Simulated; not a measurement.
Reactions of AlH₈NSSi₂ (`N[SiH2][AlH][S][SiH3]`).

Gas-phase electronic energies from the program, PBE0-D4/def2-TZVP geometries. CBS: MP2 limit from def2 TZ/QZ plus the TZ coupled-cluster correction, frozen cores. This one scheme is used for every species, atoms too. DFT in def2-TZVPP. No spin–orbit coupling; open shells (•) take unrestricted orbitals. Spin–orbit coupling would lower the free atoms: a little for Al, S, Si. Elements past krypton have def2 core potentials. Bonds to Se, Te are less sure, by a few kJ/mol each and by 10 to 20 or more in all where they break to atoms, as the def2 sets lack core-valence functions. Scalar relativity is left out up to krypton. Each species was taken in one conformer, which may not be the lowest. Close contacts that the SMILES don't draw, and that count in the energies: H···Al 2.00 Å in `N[SiH2][AlH][S][SiH3]`; S···Al 2.50 Å in `N[SiH2][AlH][SiH2]S`.

| reaction | MP2/CBS(def2) (kcal/mol) | B2PLYP (kcal/mol) | CCSD(T)/CBS(def2) (kcal/mol) |
| --- | --- | --- | --- |
| `N[SiH2][AlH][S][SiH3]` + `C=C` → `C=C[SiH2]N` + `[AlH2][S][SiH3]` | -2.5 | -3.4 | -1.2 |
| `N[SiH2][AlH][S][SiH3]` + H₂Te → `N[SiH2][AlH][TeH]` + `[SiH3]S` | 1.3 | -0.5 | 1.1 |
| `N[SiH2][AlH][S][SiH3]` + `N[SiH](N)Cl` → `N[SiH2]N[SiH](N)Cl` + `[AlH2][S][SiH3]` | -20.0 | -20.2 | -18.7 |
| `N[SiH2][AlH][S][SiH3]` + H₂Se → `N[SiH2][AlH][SeH]` + `[SiH3]S` | 1.3 | -1.5 | 0.5 |
| `N[SiH2][AlH][S][SiH3]` + H₂ → `N[SiH2][AlH2]` + `[SiH3]S` | 31.3 | 24.3 | 28.1 |
| `N[SiH2][AlH][S][SiH3]` + `N[SiH2]S` → `N[SiH2]S[SiH2]N` + `[AlH2][S][SiH3]` | -22.4 | -21.0 | -20.1 |
| `N[SiH2][AlH][S][SiH3]` → `N[SiH2][AlH][SiH2]S` | 28.3 | 25.1 | 25.8 |
| `N[SiH2][AlH][S][SiH3]` + `C[SiH3]` → `[SiH3][CH2][AlH][S][SiH3]` + `N[SiH3]` | -5.3 | -4.8 | -3.9 |
| `N[SiH2][AlH][S][SiH3]` → Al• + 8 H• + N• + S• + 2 Si• | 945.0 | 924.2 | 944.3 |
| `N[SiH2][AlH][S][SiH3]` + H–F → `N[SiH2]F` + `[AlH2][S][SiH3]` | -38.3 | -42.0 | -37.4 |

Largest T1 diagnostic: 0.018, for Al•.

Wall-clock times of runs on species here (2 to 14 atoms): PBE0-D4/def2-TZVPP single point (21 runs), 0.05 to 7.5 s each on 2 to 4 threads, plus one NVIDIA H100 GPU for 2 of the runs; PBE0-D4/def2-TZVP vibrational analysis (16 runs), 0.15 s to 5.4 min each on 2 to 4 threads. They ran on various AMD EPYC, Arm Neoverse and Intel Xeon processors (where recorded). Some hosts and some GPUs were shared, and the program was a development build.
